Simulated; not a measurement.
Species: Te4+. Configuration: [Kr] 4d10 5s2. All-electron calculation, scalar-relativistic Kohn-Sham, LDA (Slater exchange, Perdew-Wang correlation), spin-polarised, spherical densities, point nucleus. Program: a radial shooting solver on a logarithmic mesh with Libxc functionals.

Local quantities along the radius. ELF = 1/(1 + alpha^2) is the electron localisation function; alpha = (tau - tau_W)/tau_unif compares the Pauli kinetic energy density with that of the uniform gas (summed over spins); s = |grad rho|/(2 (3 pi^2)^(1/3) rho^(4/3)) is the reduced gradient; -r V(r) is the screened charge that the Kohn-Sham potential of spin up presents (atomic units); r v_xc is r times the local exchange-correlation potential of spin up (hartree bohr). tau is taken from the large components.

r (bohr),ELF,alpha,s,-r V(r),r v_xc
0.001118,0.999,0.02330,0.7415,51.71,-0.05738
0.00128,0.999,0.02334,0.6971,51.66,-0.06493
0.001479,0.999,0.02353,0.6569,51.61,-0.07394
0.001694,0.999,0.02386,0.6246,51.55,-0.08352
0.001956,0.999,0.02440,0.5958,51.48,-0.09490
0.002241,0.999,0.02512,0.5732,51.41,-0.1069
0.002589,0.999,0.02614,0.5537,51.31,-0.1211
0.002966,0.999,0.02740,0.5392,51.21,-0.1361
0.003425,0.999,0.02912,0.5275,51.09,-0.1536
0.003956,0.999,0.03135,0.5196,50.95,-0.1729
0.004532,0.999,0.03404,0.5153,50.79,-0.1928
0.005234,0.999,0.03773,0.5143,50.60,-0.2158
0.005996,0.998,0.04226,0.5165,50.40,-0.2392
0.006925,0.998,0.04857,0.5225,50.16,-0.2656
0.007934,0.997,0.05654,0.5316,49.89,-0.2920
0.009163,0.995,0.06804,0.5453,49.58,-0.3210
0.0105,0.993,0.08315,0.5622,49.24,-0.3490
0.01212,0.989,0.1059,0.5845,48.83,-0.3788
0.014,0.981,0.1396,0.6115,48.38,-0.4078
0.01604,0.966,0.1872,0.6407,47.89,-0.4338
0.01853,0.935,0.2641,0.6741,47.32,-0.4590
0.02122,0.876,0.3761,0.7040,46.72,-0.4801
0.02451,0.764,0.5564,0.7260,46.00,-0.4995
0.02808,0.610,0.7997,0.7249,45.26,-0.5159
0.03243,0.446,1.115,0.6826,44.39,-0.5337
0.03716,0.345,1.378,0.5944,43.48,-0.5546
0.04291,0.319,1.462,0.4667,42.43,-0.5857
0.04956,0.374,1.294,0.3511,41.29,-0.6291
0.05678,0.489,1.023,0.2913,40.11,-0.6804
0.06557,0.627,0.7719,0.2870,38.76,-0.7404
0.07512,0.719,0.6257,0.3238,37.39,-0.7951
0.08676,0.754,0.5715,0.3875,35.84,-0.8430
0.0994,0.723,0.6196,0.4554,34.28,-0.8736
0.1148,0.608,0.8038,0.5123,32.55,-0.8897
0.1315,0.445,1.116,0.5138,30.83,-0.8970
0.1519,0.330,1.425,0.4230,28.94,-0.9141
0.1754,0.348,1.369,0.2856,27.00,-0.9596
0.201,0.483,1.036,0.2184,25.14,-1.029
0.2321,0.654,0.7278,0.2462,23.14,-1.109
0.2659,0.747,0.5813,0.3340,21.29,-1.163
0.3071,0.758,0.5650,0.4658,19.38,-1.175
0.3518,0.661,0.7155,0.6103,17.65,-1.138
0.4063,0.401,1.221,0.7156,15.89,-1.066
0.4655,0.207,1.959,0.6043,14.30,-1.013
0.5376,0.241,1.776,0.3010,12.70,-1.030
0.6209,0.510,0.9811,0.1928,11.20,-1.114
0.7113,0.716,0.6300,0.2668,9.874,-1.194
0.8215,0.767,0.5504,0.4019,8.608,-1.234
0.9412,0.728,0.6119,0.5455,7.590,-1.219
1.087,0.613,0.7946,0.7072,6.720,-1.154
1.245,0.461,1.081,0.8573,6.087,-1.066
1.438,0.327,1.433,0.9922,5.587,-0.9664
1.648,0.279,1.609,1.104,5.246,-0.8806
1.903,0.311,1.488,1.284,4.989,-0.7979
2.198,0.408,1.204,1.645,4.800,-0.7116
2.518,0.516,0.9685,2.285,4.654,-0.6174
2.908,0.594,0.8265,3.522,4.515,-0.5032
3.331,0.609,0.8012,5.721,4.392,-0.3886
3.847,0.548,0.9073,10.44,4.272,-0.2719
4.408,0.407,1.206,20.26,4.177,-0.1764
5.09,0.203,1.980,45.89,4.099,-0.09892

On this mesh the ELF has minima near r = 0.043, 0.15, 0.47, 1.6 bohr, which separate the shells, and maxima near 0.087 (0.75), 0.31 (0.76), 0.82 (0.77), 3.3 (0.61).

The calculation behind this took 0.3 s of wall time on one thread of Arm Neoverse N1. The host was shared with other jobs.
